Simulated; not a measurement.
Reactions of CH8Sn2 (`[SnH3][CH2][SnH3]`).

Computed with an electronic-structure code on PBE0-D4/def2-TZVP structures; ΔE is electronic, products minus reactants. CCSD(T)/CBS is the MP2 limit (def2-TZVPP, def2-QZVPP) plus CCSD(T) − MP2 in def2-TZVPP, frozen cores. This one scheme is used for every species. Functionals use def2-TZVPP. def2 core potentials past Kr. For Sn outer-core shells are correlated without core-valence functions, which leaves a few kJ/mol of doubt a bond. Each species was taken in one conformer, which may not be the lowest.

```csv
reaction,ωB97M-V (kJ/mol)
`[SnH3][CH2][SnH3]` + `C[SiH2]N` → `C[SiH2][NH][SnH3]` + `[CH3][SnH3]`,-20
`[SnH3][CH2][SnH3]` + `CCSCS` → `CC[S][SnH3]` + `SC[CH2][SnH3]`,-69
`[SnH3][CH2][SnH3]` + `BC(=C)CC` → `B[C](=C)[SnH3]` + `CC[CH2][SnH3]`,23
`[SnH3][CH2][SnH3]` + `C[SiH3]` → `C[SiH2][SnH3]` + `[CH3][SnH3]`,-41
`[SnH3][CH2][SnH3]` + `CCO` → `CC[O][SnH3]` + `[CH3][SnH3]`,-30
`[SnH3][CH2][SnH3]` + `C=CCCl` → `C=C[CH2][SnH3]` + `Cl[CH2][SnH3]`,17
`[SnH3][CH2][SnH3]` + H₂ → `[SnH4]` + `[CH3][SnH3]`,-39
`[SnH3][CH2][SnH3]` + `BC=C` → `B[C](=C)[SnH3]` + `[CH3][SnH3]`,4
`[SnH3][CH2][SnH3]` + `OC(F)(F)F` → `FC(F)(F)[O][SnH3]` + `[CH3][SnH3]`,-59
`[SnH3][CH2][SnH3]` + `CO[SiH](N)F` → `N[SiH](F)[O][SnH3]` + `C[CH2][SnH3]`,-97
```

**Question.** Give the CCSD(T)/CBS values in the same order. (Estimate.)

**Answer.** Computed: -19, -69, 23, -37, -28, 20, -26, 6, -53, -99 kJ/mol.

Largest T1 diagnostic: 0.013, for `[SnH4]`.

Wall-clock times of runs on species here (2 to 12 atoms): CCSD(T)/def2-QZVPP single point (2 runs), 0.15 to 3.9 s each on 2 threads, plus one NVIDIA H100 GPU for one of the runs; PBE0-D4/def2-TZVP vibrational analysis (17 runs), 0.15 s to 13 min each on 2 to 4 threads. They ran on various AMD EPYC, Arm Neoverse and Intel Xeon processors (where recorded). Some hosts and some GPUs were shared, so the times are rough. The program was a development build.
